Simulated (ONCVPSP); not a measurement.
# PBE ONCV dataset for Zn (Z = 30), fully relativistic all-electron reference.

* Element: Zn
* Generator: ONCVPSP 4.0.1
* Type: optimised norm-conserving Vanderbilt (ONCV)
* Functional: PBE
* Relativity: fully relativistic
* Frozen core: [Ar]
* Valence charge: 12
* Reference configuration: 3d10 4s2
* Partial waves: 4s: rc 2.05 bohr, ncon 4, nbas 8, qcut 3.6 1/bohr, 2 projectors, debl 3.2 Ha; p scattering state at 0.05 Ha: rc 1.75 bohr, ncon 4, nbas 8, qcut 4 1/bohr, 2 projectors, debl 3.3 Ha; 3d: rc 1.05 bohr, ncon 5, nbas 10, qcut 17.1 1/bohr, local; f scattering state at 0.04 Ha: rc 2.15 bohr, ncon 4, nbas 7, qcut 5.9 1/bohr, 2 projectors, debl 3.6 Ha
* Local potential: the d channel
* Core correction: polynomial model core, fcfact 0.55

Open shells are filled in proportion to 2j + 1.

All-electron outer shells of the reference configuration (PBE, scalar-relativistic, ld1.x):

```csv
shell,level (eV),outermost node (bohr),outermost maximum (bohr)
3p,-83.40,0.25,0.59
3d,-10.14,–,0.57
4s,-5.98,0.85,2.09
```

Task: Estimate the cutoffs (Ha) at which the residual kinetic energy of the hardest occupied pseudo-wave falls to 1 and 0.1 mHa per electron.

Result: 108 Ha and 122 Ha.

Task: Does the potential have ghost states?

Result: Ghosts flagged at negative energy: s at -369.3 eV, p3/2 at -55.2 eV, f7/2 at -31.2 eV, p1/2 at -56.1 eV, f5/2 at -24.8 eV; no localised positive-energy state flagged. A true bound ghost makes a file unfit for plane-wave use.

Task: Which valence shell sets the plane-wave cutoff?

Result: 3d: 108 Ha for 1 mHa per electron, against 6 Ha for 4s.

Task: Tests: 3d10 4s1; 3d10 4s0; 3d9 4s0; 3d10 4s1 4p1. Which has the largest error in its energy relative to the reference configuration, and how large is it?

Result: 3d9 4s0, with -114 meV (all-electron minus pseudo) on +68.87 eV.

Cost: the ONCVPSP run behind this took 4.5 s on one thread (processor not recorded).
